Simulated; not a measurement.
Calculated with an electronic-structure code (gas phase, PBE0-D4/def2-TZVP geometries, no zero-point term in ΔE). CCSD(T)/CBS adds triple-zeta CCSD(T) − MP2 to the extrapolated MP2 energy (def2 sets, frozen cores). This one scheme is used for every species. Functionals use def2-TZVPP. B3LYP here is the variant with VWN-RPA as its local correlation; programs differ in this. One conformer a species, not always the lowest.

Reaction (substitution at a C–Al bond): `[SiH3][AlH][CH2]CCl` + `OCF` → `FCOCCCl` + `[AlH2][SiH3]`

`[SiH3][AlH][CH2]CCl`:

Cartesian coordinates in Å:
```
Si -0.742 -0.350 -2.239
Al 1.182 -0.335 -0.706
C 0.907 0.109 1.194
C -0.512 0.409 1.585
Cl -0.689 0.809 3.334
H -1.770 -1.328 -1.774
H -1.405 0.988 -2.253
H -0.395 -0.696 -3.645
H 2.661 -0.672 -1.183
H 1.300 -0.726 1.788
H 1.557 0.961 1.429
H -1.177 -0.439 1.417
H -0.917 1.269 1.052
```

`OCF`:

Z-matrix (Å, degrees):
```
C
F 1 1.381
O 1 1.370 2 111.1
H 1 1.091 2 107.8 3 -117.4
H 1 1.096 2 106.3 3 123.2
H 3 0.962 1 109.3 2 70.7
```

`FCOCCCl`:

```xyz
12

F    -0.031    2.375    1.055
C     0.791    1.674    0.192
O     0.097    0.710   -0.477
C    -0.326   -0.373    0.323
C    -0.708   -1.520   -0.568
Cl    0.703   -2.228   -1.391
H     1.176    2.376   -0.549
H     1.595    1.248    0.808
H     0.475   -0.672    1.011
H    -1.201   -0.084    0.918
H    -1.400   -1.192   -1.342
H    -1.171   -2.312    0.020
```

`[AlH2][SiH3]`:

```xyz
7

Al    0.921    0.290    1.024
Si   -0.694   -0.193   -0.762
H     1.048    1.740    1.660
H     1.866   -0.870    1.561
H     0.006   -0.697   -1.980
H    -1.645   -1.263   -0.338
H    -1.502    0.992   -1.166
```

```tsv
level	ΔE (kJ/mol)	difference from CCSD(T)/CBS
PBE-D4	74.7	1.8
r2SCAN-D4	72.5	-0.4
PBE0-D4	73.4	0.5
B3LYP-D4	68.5	-4.4
ωB97M-V	69.4	-3.5
B2PLYP	68.8	-4.1
PBE	73.6	0.7
r2SCAN	72.1	-0.8
PBE0	72.2	-0.7
B3LYP	66.6	-6.3
HF/def2-TZVPP	51.9	-21.0
MP2/def2-TZVPP	76.0	3.1
CCSD/def2-TZVPP	66.7	-6.2
MP2/def2-QZVPP	78.7	5.8
SCS-MP2/def2-QZVPP	71.2	-1.7
MP2/CBS(def2)	80.6	7.7
CCSD(T)/CBS	72.9	0
```

Largest T1 diagnostic among the species: 0.012.

In def2-TZVPP, CCSD(T) changes the Hartree–Fock value by +16.6 kJ/mol (the triples alone add +1.8 kJ/mol) and MP2 changes it by +24.2 kJ/mol.

CCSD(T)/CBS has its own doubt, a few kJ/mol and more with outer-core shells, so smaller differences from it don't rank the levels.

Wall-clock times of runs on species here (6 to 13 atoms): PBE-D4/def2-TZVPP single point (4 runs), 0.85 to 3.6 s each on 2 to 4 threads; r2SCAN-D4/def2-TZVPP single point (4 runs), 1.6 to 6.5 s each on 2 to 4 threads; CCSD(T)/def2-QZVPP single point, 3.9 s on one NVIDIA H100 GPU, with 2 threads; wB97M-V/def2-TZVPP single point (4 runs), 3.1 to 18 s each on 2 to 4 threads; PBE0-D4/def2-TZVP relaxation (4 runs), 5.5 to 36 s each on 2 to 4 threads; CCSD(T)/def2-TZVPP single point (4 runs), 7.5 s to 4.8 min each on 2 to 4 threads. They ran on AMD EPYC 9R45 or Arm Neoverse V1 (where recorded). Some hosts and some GPUs were shared, and the program was a development build.
